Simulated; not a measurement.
Calculated with an electronic-structure code (gas phase, PBE0-D4/def2-TZVP geometries, no zero-point term in ΔE). CCSD(T)/CBS adds triple-zeta CCSD(T) − MP2 to the extrapolated MP2 energy (def2 sets, frozen cores). This one scheme is used for every species. DFT in def2-TZVPP. B3LYP here is the variant with VWN-RPA as its local correlation; programs differ in this. One conformer a species, not always the lowest.

Reaction (substitution at a C–C bond): `OC(F)([SiH3])CF` + H₂S → `OC(F)([SiH3])S` + `CF`

**Question.** Is it downhill or uphill in electronic energy at CCSD(T)/CBS, and by how much? (Estimate.)

**Answer.** The program gave: Uphill: ΔE = +5.8 kcal/mol.

**Question.** What do these levels give: PBE0-D4, ωB97M-V, B2PLYP, PBE, PBE0, B3LYP, HF/def2-TZVPP, MP2/def2-TZVPP, CCSD/def2-TZVPP, HF/def2-QZVPP, MP2/CBS(def2), CCSD/CBS(def2)? (An estimate is asked.)

**Answer.** The program gave: PBE0-D4 5.1, ωB97M-V 6.3, B2PLYP 5.4, PBE 4.1, PBE0 5.3, B3LYP 5.2, HF/def2-TZVPP 7.5, MP2/def2-TZVPP 5.5, CCSD/def2-TZVPP 7.3, HF/def2-QZVPP 7.4, MP2/CBS(def2) 4.6, CCSD/CBS(def2) 6.4 kcal/mol.

Largest T1 diagnostic among the species: 0.013.

In def2-TZVPP, CCSD(T) changes the Hartree–Fock value by −0.8 kcal/mol (the triples alone add −0.6 kcal/mol) and MP2 changes it by −2.0 kcal/mol. From PBE to PBE0 (25 % exact exchange), in def2-TZVPP and without D4, ΔE moves by +1.2 kcal/mol.

Wall times of runs on species here (3 to 12 atoms): PBE0-D4/def2-TZVPP single point (4 runs), 0.25 to 3.6 s each; CCSD(T)/def2-TZVPP single point (4 runs), 0.3 s to 6.1 min each. They ran on 2 to 4 threads of Arm Neoverse V2 (where recorded). Some hosts were shared, so the times are rough. The program was a development build.
